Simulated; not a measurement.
Gas-phase electronic energies from the program, PBE0-D4/def2-TZVP geometries. CCSD(T)/CBS adds triple-zeta CCSD(T) − MP2 to the extrapolated MP2 energy (def2 sets, frozen cores). This one scheme is used for every species. DFT in def2-TZVPP. B3LYP here is the variant with VWN-RPA as its local correlation; programs differ in this. One conformer a species, not always the lowest. Close contacts that the SMILES don't draw, and that count in the energies: S···B 2.14 Å in `BCSBO`.

Reaction (ligand exchange at a B–N bond): `NBO` + `BCS` → `BCSBO` + NH₃

`NBO`:

```xyz
7

N    -0.588    0.622   -0.639
B     0.120   -0.039    0.367
O     0.816   -1.175    0.046
H    -0.608    0.297   -1.591
H    -1.117    1.457   -0.471
H     0.109    0.393    1.489
H     1.267   -1.555    0.799
```

`BCS`:

Cartesian coordinates in Å:
```
B 0.419 -0.550 -0.782
C -0.127 -0.182 0.619
S -0.572 1.538 0.971
H 0.383 0.212 -1.705
H 0.849 -1.655 -0.952
H 0.570 -0.523 1.392
H -1.012 -0.827 0.748
H -0.509 1.986 -0.292
```

`BCSBO`:

Cartesian coordinates in Å:
```
B 0.413 -0.373 1.309
C -0.275 -1.269 0.249
S 1.041 -0.429 -0.740
B 0.242 1.126 -1.300
O -0.937 1.588 -0.863
H 1.311 -0.813 1.961
H -0.032 0.712 1.556
H -1.259 -1.058 -0.162
H -0.053 -2.333 0.224
H 0.844 1.738 -2.128
H -1.294 1.110 -0.105
```

NH₃:

```xyz
4

N     0.237   -0.112    0.103
H    -0.574   -0.672    0.334
H     0.071    0.817    0.470
H     0.265   -0.032   -0.906
```

CCSD(T)/CBS gives +8.7 kJ/mol.

Question: Another level gave +2.6 kJ/mol. Which?
A. B2PLYP/def2-TZVPP
B. PBE0-D4/def2-TZVPP
C. B3LYP/def2-TZVPP
D. ωB97M-V/def2-TZVPP

Answer: B. PBE0-D4 2.6, ωB97M-V 13.7, B2PLYP 19.1, B3LYP 28.3 kJ/mol.

Largest T1 diagnostic among the species: 0.014.

From PBE to PBE0 (25 % exact exchange), in def2-TZVPP and without D4, ΔE moves by +8.4 kJ/mol. In def2-TZVPP, CCSD(T) changes the Hartree–Fock value by −53.9 kJ/mol (the triples alone add −11.3 kJ/mol) and MP2 changes it by −62.2 kJ/mol.

CCSD(T)/CBS has its own doubt, a few kJ/mol and more with outer-core shells, so smaller differences from it don't rank the levels.

Wall times of runs on species here (4 to 11 atoms): PBE0-D4/def2-TZVPP single point (4 runs), 0.46 to 2.2 s each on 2 to 4 threads; B97M-V/def2-TZVPP single point (3 runs), 1.2 to 8 s each on 2 threads; wB97M-V/def2-TZVPP single point (4 runs), 1.9 to 8.5 s each on 2 to 4 threads; CCSD(T)/def2-TZVPP single point (4 runs), 1.6 to 90 s each on 2 to 4 threads; PBE0-D4/def2-TZVP relaxation (4 runs), 2.4 to 80 s each on 2 to 4 threads; PBE0-D4/def2-TZVP vibrational analysis (3 runs), 7.5 to 62 s each on 2 threads. They ran on various AMD EPYC and Arm Neoverse processors (where recorded). Some hosts were shared with other jobs. The program was a development build.
